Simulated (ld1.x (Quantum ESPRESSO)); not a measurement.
## indium: PAW pseudisation with PW91, scalar-relativistic reference atom.

ld1.x (Quantum ESPRESSO) 7.5 input, shortened:

```
&input
   title='In', zed=49., rel=1, dft='PW91', iswitch=3,
   config='[Kr] 4d10 5s2 5p0.75'
 /
 &inputp
   pseudotype=3, lpaw=.true., tm=.true., lloc=-1, rcloc=0.85,
   nlcc=.true., rcore=0.90,
   which_augfun='BESSEL', rmatch_augfun=0.85
 /
6
5S  1  0   2.00   0.00  1.80  1.95  0.0
5S  1  0   0.00  -0.10  1.80  1.95  0.0
5P  2  1   0.75   0.00  1.60  2.20  0.0
5P  2  1   0.00   0.60  1.60  2.20  0.0
4D  3  2  10.00   0.00  0.80  1.10  0.0
4D  3  2   0.00  -1.00  0.80  1.10  0.0
 &test
   configts(1)='4d10 5s2 5p0.75'
 /
```

All-electron outer shells of the reference configuration (PW91, scalar-relativistic, ld1.x):

| shell | level (eV) | outermost node (bohr) | outermost maximum (bohr) |
| --- | --- | --- | --- |
| 4s | -121.38 | 0.41 | 0.77 |
| 4p | -79.86 | 0.42 | 0.82 |
| 4d | -20.35 | 0.40 | 0.94 |
| 5s | -9.83 | 1.02 | 2.13 |
| 5p | -3.91 | 1.14 | 2.78 |

Q: Does this generation succeed?

A: No. ld1.x (Quantum ESPRESSO) 7.5 stopped with "new_paw_hamiltonian: negative rho": the spherical valence density built from the smooth waves and the augmentation charge turned negative at some radius.

Time and hardware: the run behind this lasted 0.2 s of wall time on one thread (processor not recorded).
